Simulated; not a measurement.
Reactions of `C=CCC1BC1`.

Calculated with an electronic-structure code (gas phase, PBE0-D4/def2-TZVP geometries, no zero-point term in ΔE). CCSD(T)/CBS is the MP2 limit (def2-TZVPP, def2-QZVPP) plus CCSD(T) − MP2 in def2-TZVPP, frozen cores. DFT in def2-TZVPP. B3LYP here is the variant with VWN-RPA as its local correlation; programs differ in this. Elements past krypton have def2 core potentials. For Br, In outer-core shells are correlated without core-valence functions, which leaves a few kJ/mol of doubt a bond. Scalar relativity is left out up to krypton. Each species was taken in one conformer, which may not be the lowest.

```
                                                     reaction  CCSD(T)/CBS(def2) (eV)
           `C=CCC1BC1` + `[InH3]` → `C=[CH][InH2]` + `CC1BC1`                       ?
                      `C=CCC1BC1` + HBr → `BrC1BC1` + propene                    0.12
`C=CCC1BC1` + `B[SiH2][SiH3]` → `C=CB[SiH2][SiH3]` + `CC1BC1`                   -0.64
       `C=CCC1BC1` + `CCF` → `C[C@@H](F)[C@@H]1BC1` + propene                   -0.22
```

**Question.** Fill in the missing values. (Best estimate.)

**Answer.** The calculation gave: `C=CCC1BC1` + `[InH3]` → `C=[CH][InH2]` + `CC1BC1`: -0.23 eV.

Largest T1 diagnostic: 0.014, for `[InH3]`.

Wall times of runs on species here (2 to 15 atoms): PBE0-D4/def2-TZVPP single point (11 runs), 0.5 to 5 s each; CCSD(T)/def2-TZVPP single point (11 runs), 0.89 s to 21 min each. They ran on 2 to 4 threads of various AMD EPYC and Arm Neoverse processors (where recorded). Some hosts were shared, and the program was a development build.
